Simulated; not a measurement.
Two isomers of C3H9NSi: A = `C=CN(C)[SiH3]`, B = `C/N=C(\C)[SiH3]`.

Calculated with an electronic-structure code (gas phase, PBE0-D4/def2-TZVP geometries, no zero-point term in ΔE). CBS: MP2 limit from def2 TZ/QZ plus the TZ coupled-cluster correction, frozen cores. Functionals use def2-TZVPP. B3LYP here is the variant with VWN-RPA as its local correlation; programs differ in this. One conformer a species, not always the lowest.

A:

```xyz
14

C     1.1448    1.2168   -1.4098
C     1.0728    0.3091   -0.4324
N    -0.0645   -0.1075    0.2281
C    -1.3169    0.4964   -0.1634
Si   -0.0622   -1.4444    1.3287
H     2.1084    1.4682   -1.8295
H     0.2772    1.7246   -1.8100
H     1.9825   -0.1701   -0.0807
H    -1.2735    1.5849   -0.0468
H    -1.5620    0.2766   -1.2095
H    -2.1272    0.1205    0.4643
H    -0.6083   -2.6918    0.7225
H    -0.9150   -1.1068    2.4984
H     1.3440   -1.6765    1.7402
```

B:

```xyz
14

C     1.561   -0.239    1.382
N     1.065    0.483    0.230
C    -0.075    0.171   -0.242
C    -0.964   -0.909    0.316
Si   -0.647    1.160   -1.744
H     2.529    0.166    1.674
H     0.880   -0.160    2.238
H     1.686   -1.307    1.165
H    -0.449   -1.876    0.309
H    -1.226   -0.694    1.357
H    -1.889   -1.013   -0.252
H     0.370    2.167   -2.124
H    -1.943    1.825   -1.430
H    -0.901    0.227   -2.879
```

Question: Which is lower in electronic energy at CCSD(T)/CBS, and by how much? (Estimate.)

Answer: The calculation gave: A, by 13.4 kcal/mol.

Question: Give E(B) − E(A) in kcal/mol with PBE-D4, B3LYP-D4, r2SCAN-D4, B3LYP, ωB97M-V, MP2/def2-TZVPP, HF/def2-TZVPP. (An estimate is asked.)

Answer: the program gave: PBE-D4 11.8, B3LYP-D4 13.9, r2SCAN-D4 13.4, B3LYP 13.4, ωB97M-V 13.5, MP2/def2-TZVPP 14.4, HF/def2-TZVPP 14.9. None reverses the order clearly.

Largest T1 diagnostic: 0.012.

From PBE to PBE0 (25 % exact exchange), in def2-TZVPP and without D4, E(B) − E(A) moves by +1.5 kcal/mol.

Wall-clock times of runs on species here (14 atoms): PBE-D4/def2-TZVPP single point (2 runs), 3.1 to 3.3 s each; r2SCAN-D4/def2-TZVPP single point (2 runs), 4.8 to 6 s each; B3LYP-D4/def2-TZVPP single point (2 runs), 6 s each; wB97M-V/def2-TZVPP single point (2 runs), 12 to 14 s each; PBE0-D4/def2-TZVP relaxation (2 runs), 30 to 54 s each; CCSD(T)/def2-TZVPP single point (2 runs), 2.9 to 4.8 min each. They ran on 4 threads of Arm Neoverse V1 or Intel Xeon Platinum 8259CL. The hosts were shared, so the times are rough. The program was a development build.
